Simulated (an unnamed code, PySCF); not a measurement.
Si(F)2(H)(NCO) (CHF2NOSi), SMILES O=C=N[SiH](F)F.

Geometry: B3LYP-D3(BJ)/def2-SVP. The structure was generated by enumeration, and PubChem lists no compound with its InChIKey, so it may never have been made. One conformer was computed; it need not be the lowest.

Vertical ionisation energy (IE) and electron affinity (EA) in eV. Rows of orbital energies are one-electron estimates. Where ΔSCF, EOM or ADC give a negative EA the extra electron is unbound and the value depends on the basis.

```
level                                                                   IE     EA
-------------------------------------------------------------------  -----  -----
−ε(HOMO), −ε(LUMO), r2SCAN/def2-TZVP (PySCF)                          8.46   0.89
−ε(HOMO), −ε(LUMO), PBE/def2-TZVP (PySCF)                             8.12   1.23
ΔSCF, PBE0/def2-SVPD (unnamed code), final states of multiplicity 2 and 2  12.02  -1.32
ΔSCF, PBE/def2-SVPD (unnamed code), final states of multiplicity 2 and 2       ?      ?
```

Question: Complete the blanks. (Estimate from the structure and the level; the computed values follow.)

Answer: 
- ΔSCF, PBE/def2-SVPD (unnamed code), final states of multiplicity 2 and 2, IE: 11.69
- ΔSCF, PBE/def2-SVPD (unnamed code), final states of multiplicity 2 and 2, EA: -1.16

Question: What vertical singlet–triplet gap does ΔSCF give with PBE0/def2-SVPD (unnamed code) and with PBE/def2-SVPD (unnamed code)? (The exact figures need the calculation; the answer reports its results.)

Answer: 6.64 and 6.50 eV (triplet above singlet where positive).
